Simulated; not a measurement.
Reactions of CH$_{4}$BrClSi (`[SiH3]C(Cl)Br`).

Calculated with an electronic-structure code (gas phase, PBE0-D4/def2-TZVP geometries, no zero-point term in ΔE). CBS: MP2 limit from def2 TZ/QZ plus the TZ coupled-cluster correction, frozen cores. This one scheme is used for every species. Double bonds are as drawn, so ΔE can hold a change between cis and trans. DFT in def2-TZVPP. For Br, Ga, Ge, Sc outer-core shells are correlated without core-valence functions, which leaves a few kJ/mol of doubt a bond. Scalar relativity is left out up to krypton. Each species was taken in one conformer, which may not be the lowest.

```csv
reaction,ωB97X-V (kJ/mol),PBE0-D4 (kJ/mol),CCSD(T)/CBS(def2) (kJ/mol)
`[SiH3]C(Cl)Br` + `[F][GeH2][O][GeH3]` → `[F][GeH2][O][SiH3]` + `Cl[CH]([GeH3])Br`,-51,-51,-56
`[SiH3]C(Cl)Br` + `C=[CH][Al]([F])[F]` → `C=[CH][Al]([F])[SiH3]` + `FC(Cl)Br`,242,232,263
`[SiH3]C(Cl)Br` + `CN(C)BF` → `CN(C)B[SiH3]` + `FC(Cl)Br`,216,210,228
`[SiH3]C(Cl)Br` + `CC(O)F` → `CC(O)[SiH3]` + `FC(Cl)Br`,68,66,73
`[SiH3]C(Cl)Br` + `[NH2][Sc]([OH])[OH]` → `[NH2][Sc]([OH])[O][SiH3]` + `ClCBr`,-119,-114,-119
`[SiH3]C(Cl)Br` + `C/N=C(\C)[SiH3]` → `C/C([SiH3])=N\[SiH3]` + `CC(Cl)Br`,-74,-75,-75
`[SiH3]C(Cl)Br` + `F[SiH2]N[SiH3]` → `F[SiH2]N([SiH3])[SiH3]` + `ClCBr`,-60,-58,-59
`[SiH3]C(Cl)Br` + `[OH][Ga]([OH])[OH]` → `[OH][Ga]([OH])[O][SiH3]` + `ClCBr`,-107,-100,-104
`[SiH3]C(Cl)Br` + `O[SiH](O)Br` → `O[SiH](Br)O[SiH3]` + `ClCBr`,-112,-104,-110
`[SiH3]C(Cl)Br` + `O[SiH](Cl)Cl` → `[SiH3]O[SiH](Cl)Cl` + `ClCBr`,-111,-103,-109
```

Largest T1 diagnostic: 0.016, for `[NH2][Sc]([OH])[OH]`.

Wall-clock times of runs on species here (5 to 15 atoms): PBE0-D4/def2-TZVPP single point (25 runs), 1.1 to 10 s each on 2 to 4 threads, plus one NVIDIA H100 GPU for one of the runs; PBE0-D4/def2-TZVP vibrational analysis (17 runs), 15 s to 3.9 min each on 2 to 4 threads, plus one NVIDIA H100 GPU for 2 of the runs. They ran on various AMD EPYC, Arm Neoverse and Intel Xeon processors (where recorded). Some hosts and some GPUs were shared, so the times are rough. The program was a development build.
